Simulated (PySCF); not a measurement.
**Atomic charges by several schemes**

Compound: C7H12O2Si.
SMILES with atom numbers: `[CH:1]#[C:2][CH2:3][C@:4]([CH3:5])([SiH3:6])[CH2:7][C:8](=[O:9])[OH:10]` (hydrogens: H11 on C1; H12, H13 on C3; H14, H15, H16 on C5; H17, H18, H19 on Si6; H20, H21 on C7; H22 on O10)

Cartesian coordinates in Å at the GFN2-xTB level; atoms count from 1:
```xyz
22
C7H12O2Si angstrom
C     -1.824   -2.662   -0.522
C     -1.034   -1.819   -0.837
C     -0.077   -0.786   -1.174
C     -0.193    0.456   -0.272
C     -1.591    1.052   -0.416
Si     1.154    1.736   -0.782
C     -0.002    0.030    1.186
C      1.420   -0.341    1.456
O      2.365    0.114    0.857
O      1.566   -1.225    2.442
H     -2.516   -3.409   -0.268
H      0.930   -1.206   -1.095
H     -0.233   -0.488   -2.215
H     -1.690    1.955    0.184
H     -2.351    0.339   -0.097
H     -1.789    1.314   -1.453
H      0.468    2.612   -1.751
H      2.270    1.135   -1.497
H      1.505    2.573    0.361
H     -0.651   -0.806    1.458
H     -0.241    0.869    1.847
H      2.505   -1.424    2.590
```

Density: PBE0/pcSseg-1 (PySCF); schemes: Mulliken, IAO, Hirshfeld and ESP-fitted. The structure is a single GFN2-xTB conformer in the gas phase; no vibrational or solvent corrections.

Q: Do the Mulliken, IAO, Hirshfeld and ESP-fitted schemes agree on where the charge is highest?

A: The schemes don't all agree: Mulliken Si6 (+0.587); IAO Si6 (+0.598); Hirshfeld Si6 (+0.275); ESP-fitted C8 (+0.732).

Q: Which atoms carry the lowest charge in the Mulliken, IAO, Hirshfeld and ESP-fitted schemes?

A: The schemes don't all agree: Mulliken C4 (-0.789); IAO O10 (-0.464); Hirshfeld O9 (-0.219); ESP-fitted O10 (-0.600).

Q: For which atoms does the sign change between the 4 schemes (beyond +0.03 e in one, beyond −0.03 e in another)?

A: C4. Atomic charges aren't observables, and each scheme defines them in its own way.

Q: Tabulate the Mulliken, IAO, Hirshfeld and ESP-fitted charges.

A: In e:

```
atom                    environment  Mulliken     IAO  Hirshfeld  ESP-fitted
  C1         terminal alkyne carbon    -0.392  -0.262     -0.120      -0.590
  C2                  alkyne carbon    +0.165  -0.026     -0.030      +0.239
  C3             propargylic carbon    -0.034  -0.275     -0.057      -0.532
  C4    sp3 carbon bound to silicon    -0.789  -0.197     -0.051      +0.363
  C5                  methyl carbon    -0.131  -0.413     -0.120      -0.596
 Si6                   SiH3 silicon    +0.587  +0.598     +0.275      +0.364
  C7  sp3 carbon next to a carbonyl    -0.135  -0.313     -0.080      -0.371
  C8         carboxylic acid carbon    +0.481  +0.538     +0.228      +0.732
  O9           acid carbonyl oxygen    -0.434  -0.462     -0.219      -0.547
 O10           acid hydroxyl oxygen    -0.352  -0.464     -0.163      -0.600
 H11                alkyne hydrogen    +0.038  +0.200     +0.090      +0.344
 H12             methylene hydrogen    +0.165  +0.163     +0.048      +0.181
 H13             methylene hydrogen    +0.162  +0.164     +0.057      +0.184
 H14                methyl hydrogen    +0.116  +0.137     +0.041      +0.137
 H15                methyl hydrogen    +0.125  +0.143     +0.034      +0.166
 H16                methyl hydrogen    +0.122  +0.142     +0.041      +0.165
 H17                  Si–H hydrogen    -0.110  -0.152     -0.099      -0.169
 H18                  Si–H hydrogen    -0.076  -0.112     -0.081      -0.088
 H19                  Si–H hydrogen    -0.082  -0.117     -0.082      -0.093
 H20             methylene hydrogen    +0.165  +0.166     +0.041      +0.147
 H21             methylene hydrogen    +0.166  +0.168     +0.058      +0.122
 H22                    acid proton    +0.245  +0.375     +0.192      +0.441
```

Mean size of the charges over all atoms: ESP-fitted 0.326 e, IAO 0.254 e, Mulliken 0.231 e, Hirshfeld 0.100 e. Each set sums to the total charge, 0, to within 0.002 e. The ESP scheme is a least-squares fit of atom-centred charges to the potential on four shells outside the van der Waals surface, with the total charge fixed.

Q: Sum the charges by element, for elements with more than one atom.

A: 
| element | atoms | Mulliken | IAO | Hirshfeld | ESP-fitted |
| --- | --- | --- | --- | --- | --- |
| C | 7 | -0.836 | -0.948 | -0.230 | -0.755 |
| O | 2 | -0.786 | -0.926 | -0.382 | -1.146 |
| H | 12 | +1.035 | +1.277 | +0.338 | +1.538 |

Q: How closely do the schemes follow one another over all atoms?

A: Correlation coefficient and root-mean-square difference: IAO with Hirshfeld 0.97, 0.180 e; IAO with ESP-fitted 0.88, 0.184 e; Hirshfeld with ESP-fitted 0.84, 0.285 e; Mulliken with IAO 0.84, 0.170 e; Mulliken with Hirshfeld 0.82, 0.211 e; Mulliken with ESP-fitted 0.58, 0.318 e.

The PBE0/pcSseg-1 NMR shielding run behind this (22 atoms in its input) took 1.7 min of wall time on one thread of Arm Neoverse N1, with a peak memory of 1 GiB. The host was shared, so the time is rough.
